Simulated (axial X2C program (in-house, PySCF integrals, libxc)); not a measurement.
Spin–orbit effects down a group: molecules with H, HF

Calculated with an in-house all-electron X2C program for linear molecules (integrals from PySCF), spin-free (one-electron X2C) or two-component (2c: spin–orbit coupling with atomic mean-field Coulomb and Gaunt terms, which also bring small scalar terms), in Dyall basis sets with cores contracted in-house; open shells are unrestricted.

Basis sets: Ba dyall-cv3z, Ca dyall-cv3z, H dyall-v3z, Mg dyall-cv3z, Ra dyall-cv3z, Sr dyall-v3z.

```
molecule   spin-free state  Re (Å)  ωe (cm⁻¹)  De (eV)  2c state  Re 2c (Å)  ωe 2c (cm⁻¹)  De 2c (eV)
     MgH  M_S = 1/2, Λ = 0   1.731     1545.3     1.18   Ω = 1/2      1.731        1545.1        1.18
     CaH  M_S = 1/2, Λ = 0   2.050     1298.9     1.51   Ω = 1/2      2.050        1298.8        1.51
     SrH  M_S = 1/2, Λ = 0   2.195     1201.4     1.46   Ω = 1/2      2.195        1201.4        1.46
     BaH  M_S = 1/2, Λ = 0   2.307     1129.3     1.70   Ω = 1/2      2.305        1130.1        1.70
     RaH  M_S = 1/2, Λ = 0   2.407     1081.2     1.29   Ω = 1/2      2.398        1088.6        1.31
```

(1) Work out the shifts from the spin-free to the two-component result.

Each entry is the lowest single determinant of a limited PBE0 search at one distance. De goes to single-determinant-based atoms at the same level (for ions the charge split of lowest energy) and is withheld (n/a) where an atom does not fit its ground term or J level. Main or longest-lived isotopes.

Answers

(1) 

| molecule | 2c state | ΔRe (Å) | Δωe (cm⁻¹) | ΔDe (eV) |
| --- | --- | --- | --- | --- |
| MgH | Ω = 1/2 | 0.000 | -0.2 | 0.00 |
| CaH | Ω = 1/2 | 0.000 | -0.1 | 0.00 |
| SrH | Ω = 1/2 | 0.000 | 0.0 | 0.00 |
| BaH | Ω = 1/2 | -0.002 | 0.8 | 0.00 |
| RaH | Ω = 1/2 | -0.009 | 7.4 | 0.02 |

Shifts of one unit in the last digit are rounding.

Time and hardware: 10 timed runs behind this (inputs of 2 atoms) took 0.4 to 6.6 s of wall time each (median 1.7 s), on one thread of various AMD EPYC and Arm Neoverse processors. The hosts were shared with other jobs, which can slow a run.
